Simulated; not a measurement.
Polarisabilities and homonuclear dispersion coefficients (atomic units). Method: scalar-relativistic Kohn-Sham, exchange-only LDA, spin-unpolarised, spherical densities, finite nucleus; Fermi nuclear charge, rms radius of each element as measured or else 0.836 A^(1/3) + 0.57 fm; computed with a radial shooting solver on a logarithmic mesh with Libxc functionals. Response by self-consistent Sternheimer equations with the Hartree and adiabatic exchange-only LDA kernel, the relativistic mass of each level held fixed and spin-orbit coupling left out. For heavy and open-shell atoms this level of theory can miss by tens of per cent. "Uncoupled" leaves out the induced potential. Quadrupole and octupole values are given only where no p, d or f shell is open.

Gd3+: configuration [Xe] 4f7; alpha1 (bohr^3) 6.035; alpha1, uncoupled 11.73; C6 33.39
I: configuration [Kr] 4d10 5s2 5p5; alpha1 (bohr^3) 36.96; alpha1, uncoupled 60.35; C6 408.2; recommended alpha1 32.9 +/- 1.3
Sm3+: configuration [Xe] 4f5; alpha1 (bohr^3) 6.597; alpha1, uncoupled 12.60; C6 37.69
Md2+: configuration [Rn] 5f13; alpha1 (bohr^3) 9.582; alpha1, uncoupled 23.76; C6 68.13
Ba2+: configuration [Xe]; alpha1 (bohr^3) 10.96; alpha1, uncoupled 18.70; alpha2 (bohr^5) 49.41; alpha3 (bohr^7) 427.4; C6 81.16; C8 1958

Recommended values: Schwerdtfeger and Nagle, table of static dipole polarisabilities (2023 update), measured or computed.

Beside tabulated values, note that spin-unpolarised runs miss the spin-polarisation part of the exchange energy of open shells.

Timing: 5 timed runs behind this needed 0.72 to 4.5 s of wall time each (median 0.8 s), on one thread (processor not recorded).
